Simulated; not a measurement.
Total energies of Ge₅C (the lowest singlet isomer of a short search) from the program at PBE-D4/def2-SVP, gas phase (1 Eh = 27.2114 eV = 2625.5 kJ/mol). The reference geometry is relaxed at PBE-D4/def2-SVP.

```xyz
6

Ge    0.359   -1.826   -0.558
Ge    1.379    0.625   -1.223
Ge   -1.692   -0.585    0.764
Ge    0.909   -0.118    1.334
Ge   -0.499    1.844    0.352
C    -0.456    0.059   -0.669
```

```
                 state                     geometry   energy (Eh)
      charge 0 singlet                    reference  -10420.27184
     charge -1 doublet                    reference  -10420.29205
     charge -1 doublet  relaxed at PBE-D4/def2-SVPD  -10420.31434
free Ge atom (triplet)                            –   -2076.34106
 free C atom (triplet)                            –     -37.75124
```

Problem. Work out the vertical electron affinity, to the doublet.

Solution. E(charge 0 singlet) − E(charge -1 doublet) = -10420.27184 − (-10420.29205) = 0.02021 Eh = 0.55 eV. The basis lacks diffuse functions, which makes affinities too small.

Problem. How much does the charge -1 doublet relax, and what is the adiabatic electron affinity?

Solution. Relaxation: -10420.29205 − (-10420.31434) = 0.02229 Eh = 0.61 eV. Adiabatic electron affinity: 0.04250 Eh = 1.16 eV, without zero-point energy. Bonds change on the way (1 lost, 0 formed), so the relaxed form is another species. 

Problem. What is the binding energy per atom against free atoms?

Solution. Atoms: 5 × (-2076.34106) + 1 × (-37.75124) = -10419.45654 Eh. Binding: -10419.45654 − (-10420.27184) = 0.81530 Eh = 22.19 eV, or 3.70 eV for each of 6 atoms (no zero-point energy, no counterpoise term).

At PBE-D4/def2-SVP the highest occupied level of the charge -1 doublet lies above zero (up to 1.68 eV). By energy differences its removal costs 0.55 eV (vertical, to the charge 0 singlet, at PBE-D4/def2-SVP); self-interaction error and the lack of diffuse functions both raise the level. At PBE-D4/def2-SVP the highest occupied level of the relaxed charge -1 doublet lies above zero (up to 0.55 eV). By energy differences its removal costs 1.16 eV (each at its own geometry, to the charge 0 singlet, at PBE-D4/def2-SVP); self-interaction error and the lack of diffuse functions both raise the level. At PBE-D4/def2-SVP the gap within one spin of the charge -1 doublet nearly closes, so an electron or hole may be smeared out by delocalisation error. 

The structure comes from a short search, and lower isomers may exist.

Timing: 3 timed runs behind this (PBE-D4/def2-SVP single point; inputs of 6 atoms) needed 1.3 to 6.5 s of wall time each, on 4 threads of Intel Xeon 6975P-C. Launch command: `dft run in.yaml --threads 4 --pin off --events-out ev --progress --plain --max-ram 4787MiB`. The hosts were shared with other jobs. The program was a development build.
